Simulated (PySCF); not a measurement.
C3H4FNSi, SMILES C1C=C[Si@H](F)N=1. Atoms are numbered in the order given.

```xyz
10

F      1.9104     0.1667    -0.8463
Si     0.7887    -0.1768     0.2750
C     -0.3829     1.2446     0.6279
C     -1.5934     0.7643     0.2932
C     -1.5659    -0.6486    -0.2545
N     -0.4547    -1.2669    -0.3639
H      1.4938    -0.7487     1.4441
H     -0.2348     2.2460     1.0380
H     -2.5405     1.3080     0.3860
H     -2.5171    -1.1237    -0.5540
```
Charge 0, spin multiplicity 1.

Coordinates come from a ωB97X-D3(BJ)/def2-SVP optimisation. The structure was generated by enumeration; whether it is a known compound was not checked.

Method: B3LYP/def2-TZVP run with PySCF.

ESP charges are fitted to the potential on shells at 1.4 to 2.0 van der Waals radii. Atomic charges (e):

| atom | Löwdin | meta-Löwdin | Mulliken | IAO | ESP fit |
|---|---|---|---|---|---|
| F1 | 0.00 | -0.50 | -0.33 | -0.53 | -0.28 |
| Si2 | 0.23 | 1.17 | 0.71 | 1.35 | 0.84 |
| C3 | -0.22 | -0.37 | -0.26 | -0.45 | -0.41 |
| C4 | -0.16 | -0.12 | -0.11 | -0.16 | -0.14 |
| C5 | -0.21 | 0.07 | -0.01 | 0.06 | 0.36 |
| N6 | 0.00 | -0.50 | -0.29 | -0.58 | -0.61 |
| H7 | -0.04 | -0.11 | -0.06 | -0.15 | -0.12 |
| H8 | 0.14 | 0.14 | 0.13 | 0.17 | 0.19 |
| H9 | 0.14 | 0.12 | 0.12 | 0.15 | 0.13 |
| H10 | 0.13 | 0.11 | 0.12 | 0.14 | 0.04 |

Computed Mayer and Wiberg (Löwdin basis) orders of the bonds:
```csv
bond,Mayer,Wiberg
F1–Si2,1.08,1.69
Si2–C3,0.91,1.03
C3–C4,1.88,2.03
C4–C5,0.98,1.19
Si2–N6,1.03,1.20
C5–N6,1.95,2.29
Si2–H7,0.94,0.91
C3–H8,0.94,0.86
C4–H9,0.93,0.85
C5–H10,0.94,0.86
```
